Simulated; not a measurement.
Total energies of ZrCp2(OH)2 (C10H12O2Zr) from the program at PBE0-D4/def2-SVP, gas phase (1 Eh = 27.2114 eV = 2625.5 kJ/mol). The reference geometry is relaxed at r2SCAN-D4/def2-SVP.

```
                 state   geometry  energy (Eh)
      charge 0 singlet  reference   -584.96436
      charge 1 doublet  reference   -584.66272
     charge -1 doublet  reference   -584.92088
free Zr atom (triplet)          –    -46.86982
 free C atom (triplet)          –    -37.76066
 free H atom (doublet)          –     -0.50029
 free O atom (triplet)          –    -74.92490
```

In the def2 sets Zr takes a core potential; there is no spin–orbit coupling.

(1) Work out the vertical ionisation energy to the doublet.

(2) Work out the vertical electron affinity, to the doublet.

(3) Give the fundamental gap IE − EA, the Mulliken electronegativity (IE + EA)/2 and the hardness (IE − EA)/2.

(4) What is the binding energy per atom against free atoms?

(1) E(charge 1 doublet) − E(charge 0 singlet) = -584.66272 − (-584.96436) = 0.30164 Eh = 8.21 eV. For comparison, −ε of the highest occupied level is 6.61 eV at this level, 1.60 eV less.

(2) E(charge 0 singlet) − E(charge -1 doublet) = -584.96436 − (-584.92088) = -0.04348 Eh = -1.18 eV; negative, so the extra electron isn't bound. The basis lacks diffuse functions, which makes affinities too small.

(3) From the values in Eh: IE − EA = 0.30164 − (-0.04348) = 0.34512 Eh = 9.39 eV; (IE + EA)/2 = 3.51 eV; (IE − EA)/2 = 4.70 eV. The HOMO–LUMO gap of the same run is 6.33 eV, 3.06 eV smaller than the fundamental gap.

(4) Atoms: 1 × (-46.86982) + 10 × (-37.76066) + 12 × (-0.50029) + 2 × (-74.92490) = -580.32970 Eh. Binding: -580.32970 − (-584.96436) = 4.63466 Eh = 126.12 eV, or 5.04 eV for each of 25 atoms (no zero-point energy, no counterpoise term).

At PBE0-D4/def2-SVP the highest occupied level of the charge -1 doublet lies above zero (up to 2.75 eV). By energy differences it is unbound by 1.18 eV (vertical, to the charge 0 singlet, at PBE0-D4/def2-SVP) and held by the finite basis.

Run times: 3 timed runs behind this (PBE0-D4/def2-SVP single point; inputs of 25 atoms) needed 13 to 57 s of wall time each, on 4 threads of Arm Neoverse V1. Launch command: `dft run in.yaml --threads 4 --pin off --events-out ev --progress --plain --max-ram 6963MiB`. The hosts were shared, and the program was a development build.
